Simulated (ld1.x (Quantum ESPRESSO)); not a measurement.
Pseudopotential generation for Dy: ultrasoft, LDA (PZ), fully relativistic.

* Element: dysprosium
* Generator: ld1.x (Quantum ESPRESSO) 7.5
* Type: ultrasoft
* Functional: LDA (PZ)
* Relativity: fully relativistic
* Frozen core: [Kr]
* Valence charge: 30
* Reference configuration: 4d10 4f9 5s2 5p6 5d1 6s2 6p0
* Partial waves: 5s (bound): rcut 2.30, rcutus 2.50 bohr; 6s (bound): rcut 2.30, rcutus 2.50 bohr; 5p (bound): rcut 2.15, rcutus 2.50 bohr; 6p (bound, empty): rcut 2.15, rcutus 2.50 bohr; 4d (bound): rcut 1.00, rcutus 1.20 bohr; 5d (bound): rcut 1.00, rcutus 1.20 bohr; 4f (bound): rcut 0.50, rcutus 0.65 bohr; 4f channel at 0.6 Ry: rcut 0.50, rcutus 0.65 bohr
* Local potential: all-electron potential smoothed inside 1.20 bohr (lloc = -1)
* Core correction: Bessel-smoothed model core inside 0.55 bohr
* Augmentation charge: PSQ, inside the norm-conserving radii

Open shells are filled in proportion to 2j + 1 (rel_dist='average').

**Question.** Does this generation succeed?

**Answer.** No. ld1.x (Quantum ESPRESSO) 7.5 stopped with "find_q: too many iterations": no Bessel wave vectors were found that match the logarithmic derivative at the chosen radius.

Cost: the calculation behind this lasted 0.92 s of wall time on one thread (processor not recorded).
